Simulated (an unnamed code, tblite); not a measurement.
Cost and result up the ladder for fac-VBr3(THF)3 (C12H24Br3O3V) (43 atoms). Charge 0, multiplicity 3. Geometry: PBE-D4/def2-SVP.

```xyz
43

V    -0.074    1.508   -0.556
Br   -1.044    3.256    0.851
O     0.904   -0.284   -1.415
C     2.030   -0.891   -0.717
C     2.747   -1.726   -1.770
C     2.559   -0.858   -3.019
C     1.123   -0.379   -2.864
H     1.631   -1.467    0.140
H     2.681   -0.074   -0.339
H     3.808   -1.904   -1.507
H     2.254   -2.713   -1.897
H     3.247    0.012   -2.988
H     2.721   -1.401   -3.970
H     0.918    0.615   -3.303
H     0.386   -1.109   -3.265
Br    1.997    2.661   -1.160
O    -1.698    0.073   -0.108
C    -1.814   -1.148   -0.895
C    -3.248   -1.619   -0.690
C    -3.993   -0.283   -0.600
C    -3.039    0.559    0.235
H    -1.039   -1.857   -0.545
H    -1.622   -0.890   -1.959
H    -3.595   -2.267   -1.519
H    -3.347   -2.191    0.258
H    -4.099    0.166   -1.609
H    -4.998   -0.360   -0.142
H    -3.071    1.643    0.022
H    -3.182    0.402    1.327
Br   -1.334    1.964   -2.600
O     0.765    0.719    1.335
C    -0.130    0.136    2.326
C     0.643    0.183    3.638
C     1.424    1.493    3.480
C     1.847    1.437    2.019
H    -0.403   -0.882    1.986
H    -1.044    0.766    2.373
H    -0.030    0.171    4.517
H     1.335   -0.681    3.723
H     0.753    2.362    3.640
H     2.288    1.584    4.165
H     1.960    2.422    1.531
H     2.782    0.852    1.872
```

The unnamed code on 4 threads of AMD EPYC 7R13 on a shared host and a share (37 GiB) of an NVIDIA H100 80GB HBM3; xTB runs through tblite. Times are rough, summed over both states, and most runs start from the orbitals of an earlier one. No level here is sound enough to serve as a yardstick. The other state is a doublet, and no other spin of it was run.

The xTB rows come from tblite. Single mean-field runs in def2-TZVP are fitted with def2-universal-jkfit.

Raw xTB energies of ions are shifted by several eV, and xTB has no spin-polarisation term.

```
                            level  functions  wall time  vertical IE (eV)                                     remarks
                         GFN2-xTB        120          –             11.22                                           –
                         GFN1-xTB        144          –             10.95                                           –
                 PBE-D4/def2-TZVP        798       23 s              6.49                                           –
r2SCAN-D4/def2-TZVP (with forces)        798       31 s              6.95  spin-contaminated (⟨S²⟩ 0.83) (+1 doublet)
  PBE0-D4/def2-TZVP (with forces)        798       38 s              7.54  spin-contaminated (⟨S²⟩ 0.83) (+1 doublet)
```
